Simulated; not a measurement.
Reading a saddle point

A first-order saddle point of C2H7Cl4NSn, singlet, PBE0-D4/def2-TZVP, with one imaginary mode of 117i cm⁻¹:

Sn1  (-0.863, -0.610, 1.428)
Cl2  (2.585, -1.393, 0.431)
Cl3  (-1.112, -2.876, 1.340)
Cl4  (0.120, 0.119, 3.354)
Cl5  (-2.949, 0.360, 1.260)
H6  (1.412, -0.630, 0.040)
N7  (0.215, 0.044, -0.199)
C8  (0.491, 1.479, -0.181)
C9  (-0.320, -0.417, -1.479)
H10  (-0.411, 2.077, -0.350)
H11  (0.938, 1.761, 0.774)
H12  (1.213, 1.703, -0.971)
H13  (-0.460, -1.499, -1.456)
H14  (-1.269, 0.068, -1.730)
H15  (0.409, -0.188, -2.261)
(Å)

Program: an electronic-structure code. Basis: def2-TZVPP and def2-QZVPP. Cores are frozen in the correlated methods. Filled d shells of the heavier atoms are correlated. Core potentials replace the inner electrons of the atoms past krypton. The def2 sets are not built for correlating such inner shells, so the correlated values are less sure here. Extrapolation: Hartree–Fock as exp(−7.88 √X), correlation as X^−2.97.

(1) Which contacts change along the imaginary mode, and what lies on either side? (A judgement: the text doesn't fix the answer.)

(2) Which side is lower, and how far does the saddle lie above each? (An estimate is asked for; the value comes from the calculation.)

T1 diagnostic: at most 0.011.

Answers

(1) The calculation gives: The step is SnCl₄ ([Cl][Sn]([Cl])([Cl])[Cl]) + C₂H₇N (CNC) → C₂H₆Cl₃NSn ([CH3][N]([CH3])[Sn]([Cl])([Cl])[Cl]) + HCl, with the molecules in contact on both sides. Shortening one way: Sn1–N7, Cl2–H6; lengthening the same way: Sn1–Cl2, H6–N7.
```csv
pair,one side (Å),saddle (Å),other side (Å)
Sn1–N7,2.26,2.06,2.03
Cl2–H6,2.39,1.45,1.37
Sn1–Cl2,2.41,3.67,4.13
H6–N7,1.02,1.39,1.59
```

(2) Computed: The side with Sn1–Cl2, H6–N7 short is lower by 26.15 kcal/mol; the saddle lies 26.86 kcal/mol above it and 0.72 kcal/mol above the other (CCSD(T) at an estimated basis limit (MP2 extrapolated from triple and quadruple zeta, plus CCSD(T) − MP2 in triple zeta); electronic energies).

The step is the kind of exchange with an N–H group that builds nitride films in atomic layer and chemical vapour deposition.

Labels in which every atom is bracketed show which atoms are joined, not bond orders.

For scale, one of the runs: CCSD(T)/def2-TZVPP, 409 basis functions, launched by `dft run in.yaml --threads 4 --pin off --events-out ev --progress --plain --max-ram 66560MiB --backend cuda --devices 0, --max-vram 37GiB`. The run took 28 s on 4 CPU threads of an AMD EPYC 7R13 and a share of one NVIDIA H100 (shared host), with 0.89 GiB of host memory at its peak.
